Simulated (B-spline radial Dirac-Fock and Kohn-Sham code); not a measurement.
# Scattering functions of No⁴⁵⁺

System: No⁴⁵⁺, [Kr] 4d10 4f11.

Method: Dirac-Fock densities. Computed with a radial finite-basis atomic code. f₀ is the Fourier transform of the spherical electron density, S the Waller-Hartree incoherent function, and s = sin θ/λ. The electron scattering factor follows from the Mott-Bethe formula f_e = 0.023934 Å⁻¹·(Z − f₀)/s².

```
s (Å⁻¹)      f₀       S  f_e (Å)
      0  57.000   0.000        –
   0.05  56.945   0.039  431.337
    0.1  56.781   0.155  108.226
   0.15  56.510   0.347   48.390
    0.2  56.132   0.612   27.445
   0.25  55.653   0.948   17.748
    0.3  55.074   1.351   12.479
   0.35  54.402   1.817    9.300
    0.4  53.642   2.341    7.234
   0.45  52.798   2.917    5.815
    0.5  51.878   3.541    4.798
    0.6  49.838   4.906    3.468
    0.7  47.580   6.390    2.658
    0.8  45.164   7.948    2.125
    0.9  42.653   9.542    1.754
      1  40.104  11.138    1.481
    1.1  37.571  12.710    1.274
    1.2  35.101  14.240    1.112
    1.4  30.493  17.134    0.873
    1.6  26.493  19.788    0.706
    1.8  23.184  22.225    0.582
      2  20.549  24.482    0.487
    2.5  16.285  29.518    0.328
      3  13.905  33.777    0.234
    3.5  12.144  37.237    0.176
      4  10.536  39.971    0.137
      5   7.801  43.922    0.090
      6   6.069  46.695    0.064
```

f₀ starts at the number of electrons, 57, and has fallen to half at s ≈ 1.50 Å⁻¹. The sum of ⟨r²⟩ over the electrons is 2.976 bohr². For an ion f_e diverges as s goes to zero, because of the net charge.
